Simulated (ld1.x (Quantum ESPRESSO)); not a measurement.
**Scattering properties, PAW potential for Si**

* Element: silicon
* Generator: ld1.x (Quantum ESPRESSO) 7.5
* Type: PAW
* Functional: LDA (PZ)
* Relativity: scalar-relativistic
* Frozen core: [He]
* Valence charge: 12
* Reference configuration: 2s2 2p6 3s1.75 3p2.25
* Partial waves: 2s (bound): rcut 0.90, rcutus 1.05 bohr; 3s (bound): rcut 0.90, rcutus 1.05 bohr; 2p (bound): rcut 0.95, rcutus 1.15 bohr; 3p (bound): rcut 0.95, rcutus 1.15 bohr; 3d channel at 0.3 Ry: rcut 1.00, rcutus 1.10 bohr; 3d channel at 1 Ry: rcut 1.00, rcutus 1.10 bohr
* Local potential: all-electron potential smoothed inside 0.95 bohr (lloc = -1)
* Core correction: Bessel-smoothed model core inside 0.65 bohr
* Augmentation charge: PSQ, inside the norm-conserving radii

The phase is arctan(r·u′/u) with u = r·R(r), unwrapped; energies in Ry, scanned from -12 to 5 Ry. A pole is an energy at which the radial function vanishes at the test radius. The pseudo phase is shifted by a multiple of π to meet the all-electron one at the reference energy, and phase errors are pseudo minus all-electron; the curves can meet again beyond the range given. Levels narrower than the energy grid can be missing from the lists of poles.

```
channel  radius (bohr)  reference energy (Ry)  poles, all-electron  poles, pseudo  unbroken range about the reference energy with phases within 0.05 rad  phase error 1 Ry above the reference energy (rad)
      s           1.24                  -0.81                -9.70          -9.74                                                           -10.5 to 0.8                                             -0.011
      p           1.24                  -0.32                -6.53          -6.53                                                        the whole range                                             -0.000
      d           1.24                   0.30                 none           none                                                        the whole range                                             +0.000
```

The ghost test of this file was not conclusive. Its overlap operator is not positive definite in a basis up to 400 Ry (lowest eigenvalue s -1.90), so the file is unfit for use: the generalised eigenproblem breaks down once the basis is large enough, and its test numbers describe a broken file.

Phases in the p channel:

| E (Ry) | all-electron | pseudo |
| --- | --- | --- |
| -12.00 | 1.292 | 1.290 |
| -11.52 | 1.281 | 1.279 |
| -11.04 | 1.267 | 1.266 |
| -10.56 | 1.251 | 1.250 |
| -10.08 | 1.231 | 1.230 |
| -9.60 | 1.204 | 1.202 |
| -9.12 | 1.163 | 1.162 |
| -8.64 | 1.097 | 1.095 |
| -8.16 | 0.957 | 0.955 |
| -7.68 | 0.483 | 0.480 |
| -7.20 | -0.987 | -0.986 |
| -6.72 | -1.497 | -1.497 |
| -6.24 | -1.645 | -1.645 |
| -5.76 | -1.717 | -1.718 |
| -5.28 | -1.763 | -1.764 |
| -4.80 | -1.798 | -1.798 |
| -4.32 | -1.827 | -1.827 |
| -3.84 | -1.853 | -1.853 |
| -3.36 | -1.878 | -1.879 |
| -2.88 | -1.904 | -1.905 |
| -2.40 | -1.931 | -1.931 |
| -1.92 | -1.961 | -1.961 |
| -1.44 | -1.993 | -1.994 |
| -0.96 | -2.031 | -2.031 |
| -0.48 | -2.074 | -2.074 |
| 0.00 | -2.126 | -2.126 |
| 0.48 | -2.189 | -2.189 |
| 0.96 | -2.267 | -2.267 |
| 1.44 | -2.365 | -2.367 |
| 1.92 | -2.492 | -2.496 |
| 2.40 | -2.656 | -2.664 |
| 2.88 | -2.863 | -2.878 |
| 3.36 | -3.111 | -3.133 |
| 3.84 | -3.375 | -3.405 |
| 4.32 | -3.624 | -3.659 |
| 4.80 | -3.834 | -3.869 |

Timing: the calculation behind this needed 0.85 s of wall time on one thread (processor not recorded).
